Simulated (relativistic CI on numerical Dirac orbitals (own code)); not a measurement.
# Lr⁶³⁺: computed level list

Calculated at this level of theory: Dirac-Coulomb-Breit CI, separate exchange-only KLI orbitals for each configuration, a model potential for QED, unscaled Slater integrals (own radial code, finite nucleus).

Configurations in the expansion (outside the closed core [Ar] 3d10): 4s²4p⁶4d⁴, 4s²4p⁶4d³4f, 4s²4p⁵4d⁵, 4s4p⁶4d⁵, 4s4p⁶4d⁴4f, 4s²4p⁶4d²4f5s, 4s²4p⁶4d³5s, 4s²4p⁶4d³5p, 4s²4p⁶4d³5d, 4s²4p⁶4d²5s5p, 4s²4p⁶4d³5g, 4p⁶4d⁶, 4p⁵4d⁷, 4s²4p⁶4d²5s², 4s²4p⁶4d4f5s², 4s4p⁶4d²4f5s², 4s²4p⁶4d5s²5p. Double excitations out of closed p, d and f shells are left out; levels of such configurations are missing from the list, as are those of other unlisted configurations, and high levels can miss mixing partners.

The lowest level is 4s²4p⁶4d⁴ ³P0, with 62 % of that term; Hund's rules for 4s²4p⁶4d⁴ give ⁵D with J = 0, of which the calculation keeps J, while another term leads.

```
No.  Configuration  Term  J  E (cm⁻¹)   %  Next component (%)  Landé g
  1      4s²4p⁶4d⁴    ³P  0         0  62               22 ⁵D         
  2      4s²4p⁶4d⁴    ⁵D  1    787579  52               48 ³P    1.491
  3      4s²4p⁶4d⁴    ³F  4    853910  27               27 ¹G    1.047
  4      4s²4p⁶4d⁴    ⁵D  2    874548  22               22 ¹D    1.166
  5      4s²4p⁶4d⁴    ³F  3    889237  32               20 ³G    1.086
  6      4s²4p⁶4d⁴    ⁵D  2   1617910  62               15 ³P    1.349
  7      4s²4p⁶4d⁴    ⁵D  0   1621346  68               25 ¹S         
  8      4s²4p⁶4d⁴    ³H  4   1640517  41               31 ⁵D    1.128
  9      4s²4p⁶4d⁴    ⁵D  3   1648733  47               26 ³G    1.194
 10      4s²4p⁶4d⁴    ³H  5   1669261  65               35 ³G    1.081
 11      4s²4p⁶4d⁴    ¹I  6   1687657  57               43 ³H    1.061
 12      4s²4p⁶4d⁴    ³D  1   1697480  47               37 ³P    1.017
 13      4s²4p⁶4d⁴    ³F  3   1708174  45               25 ³G    1.035
 14      4s²4p⁶4d⁴    ³G  4   1717840  50               42 ¹G    1.030
 15      4s²4p⁶4d⁴    ³F  2   1725855  34               29 ³P    1.061
 16      4s²4p⁶4d⁴    ³F  2   1792318  56               27 ³P    0.952
 17      4s²4p⁶4d⁴    ³F  4   1819193  64               31 ¹G    1.166
 18      4s²4p⁶4d⁴    ¹D  2   1890774  55               22 ³P    1.074
 19      4s²4p⁶4d⁴    ¹S  0   1985740  61               39 ³P         
 20      4s²4p⁶4d⁴    ⁵D  4   2474197  44               23 ³H    1.182
 21      4s²4p⁶4d⁴    ⁵D  3   2478753  39               38 ³F    1.238
 22      4s²4p⁶4d⁴    ³D  1   2505318  41               31 ³P    1.082
 23      4s²4p⁶4d⁴    ³G  5   2517641  65               35 ³H    1.132
 24      4s²4p⁶4d⁴    ³H  6   2521748  57               43 ¹I    1.085
 25      4s²4p⁶4d⁴    ³F  2   2557711  45               35 ³P    1.047
 26      4s²4p⁶4d⁴    ³D  3   2568056  37               27 ¹F    1.081
 27      4s²4p⁶4d⁴    ¹S  0   2603321  62               33 ³P         
 28      4s²4p⁶4d⁴    ³P  1   2644835  85               12 ³D    1.370
 29      4s²4p⁶4d⁴    ³F  3   2647299  62               34 ¹F    1.054
 30      4s²4p⁶4d⁴    ¹G  4   2649880  59               25 ³F    1.050
```

Energies count from the lowest computed level.

The mean weight of the leading LS term, summed over parents, in these 30 levels is 51 %, and that of the leading jj configuration (from the same eigenvectors) 99 %, so jj coupling describes them better and the LS labels are nominal.

At this charge energies of transitions that change n are usually good to better than 1 %, and those within a shell (Δn = 0) to a few per cent.

LS names give the leading component of a level, which can be under half, so a name can repeat, a term be missing and a line seem to break the LS rules.

The run behind this took 3.1 s on one thread of Arm Neoverse N1. The host was shared with other jobs.
